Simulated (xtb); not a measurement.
xtb input (GFN2-xTB):

```bash
xtb mol.xyz --gfn 2 --ohess tight --chrg -1 --uhf 0
```
mol.xyz:
```
13

C      1.60442482    -0.65091192    -0.20335426
C      1.48851675     0.83419344     0.14052921
C      0.07062190     0.49581058     0.51661762
C      0.16509785    -0.79841716     0.21272393
C     -1.19716900    -0.95677103    -0.31297510
C     -1.39098328     0.52066194     0.05097090
H      2.40482542    -1.18099893     0.41792301
H      1.61075183     1.48831411    -0.73594689
H      2.10014772     1.15499870     0.97878673
H     -1.33189071    -1.20571252    -1.34370161
H     -1.84736210    -1.60817071     0.33835558
H     -1.54894703     1.13793354    -0.83569227
H     -2.14729391     0.77097920     0.77512660
```

End of the output:

```
optimized geometry written to: xtbopt.xyz

           -------------------------------------------------
          | TOTAL ENERGY              -16.403602595655 Eh   |
          | TOTAL ENTHALPY            -16.294950050176 Eh   |
          | TOTAL FREE ENERGY         -16.329469033499 Eh   |
          | GRADIENT NORM               0.000356536777 Eh/α |
          | HOMO-LUMO GAP               2.602824723142 eV   |
           -------------------------------------------------

------------------------------------------------------------------------
------------------------------------------------------------------------
 total:
 SCF:
 ANC optimizer:
 analytical hessian:
```
